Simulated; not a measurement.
All-electron atom: the actinium ion Ac+ in [Rn] 6d2 (not the ground configuration).

Method: Dirac Kohn-Sham, LDA (Slater exchange, Perdew-Wang correlation), spin-unpolarised, spherical densities, finite nucleus; open shells fill j = l - 1/2 first; Fermi nuclear charge, rms radius 5.6697 fm; computed with a radial shooting solver on a logarithmic mesh with Libxc functionals.

Energy parts (hartree):
total: -25760.0663
kinetic: 30975.6160
electron-nucleus: -65970.4792
Hartree: 9671.8329
exchange-correlation: -437.0361

Orbitals (lengths in bohr, moments of r in powers of bohr; r(max) is where P^2 peaks; r(90%) holds 90 % of the orbital's charge):
| orbital | occ. | eigenvalue (hartree) | <r^4> | <1/r> | r(90%) | r(max) |
|---|---|---|---|---|---|---|
| 1s1/2 | 2 | -3920.483 | 2.342e-07 | 115.5 | 0.0265 | 0.008624 |
| 2s1/2 | 2 | -723.2469 | 0.00003230 | 29.01 | 0.0939 | 0.05108 |
| 2p1/2 | 2 | -697.4339 | 0.00001861 | 28.99 | 0.0815 | 0.03672 |
| 2p3/2 | 4 | -578.1420 | 0.00003337 | 21.93 | 0.0945 | 0.04528 |
| 3s1/2 | 2 | -180.4289 | 0.001153 | 10.59 | 0.228 | 0.1440 |
| 3p1/2 | 2 | -168.5428 | 0.0009816 | 10.51 | 0.220 | 0.1334 |
| 3p3/2 | 4 | -141.3102 | 0.001504 | 8.645 | 0.245 | 0.1505 |
| 3d3/2 | 4 | -121.9571 | 0.0009609 | 8.551 | 0.219 | 0.1160 |
| 3d5/2 | 6 | -116.3331 | 0.001088 | 8.162 | 0.226 | 0.1206 |
| 4s1/2 | 2 | -44.90462 | 0.02392 | 4.533 | 0.484 | 0.3211 |
| 4p1/2 | 2 | -39.58179 | 0.02454 | 4.428 | 0.488 | 0.3172 |
| 4p3/2 | 4 | -32.59621 | 0.03644 | 3.782 | 0.539 | 0.3510 |
| 4d3/2 | 4 | -23.96917 | 0.03918 | 3.600 | 0.551 | 0.3394 |
| 4d5/2 | 6 | -22.67351 | 0.04381 | 3.463 | 0.566 | 0.3492 |
| 4f5/2 | 6 | -11.35606 | 0.05061 | 3.180 | 0.587 | 0.2995 |
| 4f7/2 | 8 | -11.02969 | 0.05349 | 3.129 | 0.595 | 0.3039 |
| 5s1/2 | 2 | -9.76536 | 0.4602 | 1.984 | 1.01 | 0.6748 |
| 5p1/2 | 2 | -7.75223 | 0.5662 | 1.872 | 1.07 | 0.6971 |
| 5p3/2 | 4 | -6.17435 | 0.8540 | 1.635 | 1.18 | 0.7699 |
| 5d3/2 | 4 | -3.22863 | 1.582 | 1.404 | 1.38 | 0.8442 |
| 5d5/2 | 6 | -3.00055 | 1.795 | 1.353 | 1.43 | 0.8691 |
| 6s1/2 | 2 | -1.65185 | 11.93 | 0.8255 | 2.28 | 1.463 |
| 6p1/2 | 2 | -1.09349 | 20.37 | 0.7237 | 2.61 | 1.611 |
| 6p3/2 | 4 | -0.84595 | 34.14 | 0.6268 | 2.98 | 1.812 |
| 7s1/2 | 0 | -0.30375 | 497.4 | 0.3094 | 5.83 | 3.620 |
| 6d3/2 | 2 | -0.25875 | 248.8 | 0.3953 | 4.92 | 2.581 |
| 6d5/2 | 0 | -0.24317 | 294.5 | 0.3775 | 5.14 | 2.695 |
| 7p1/2 | 0 | -0.19885 | 1128 | 0.2516 | 7.16 | 4.390 |
| 5f5/2 | 0 | -0.17317 | 81.65 | 0.7100 | 3.48 | 1.251 |
| 7p3/2 | 0 | -0.17027 | 1722 | 0.2252 | 7.95 | 4.938 |
| 5f7/2 | 0 | -0.15758 | 105.1 | 0.6813 | 3.71 | 1.281 |
| 7d3/2 | 0 | -0.06934 | 14250 | 0.1403 | 13.5 | 8.209 |
| 7d5/2 | 0 | -0.06704 | 16060 | 0.1364 | 13.9 | 8.481 |

The highest occupied level is 6d3/2 at -7.041 eV. The configuration is held as typed, so some empty levels lie below it. The electron density at the nucleus is 4.825e+06 e/bohr^3.

The run behind this took 0.22 s of wall time on one thread (processor not recorded).
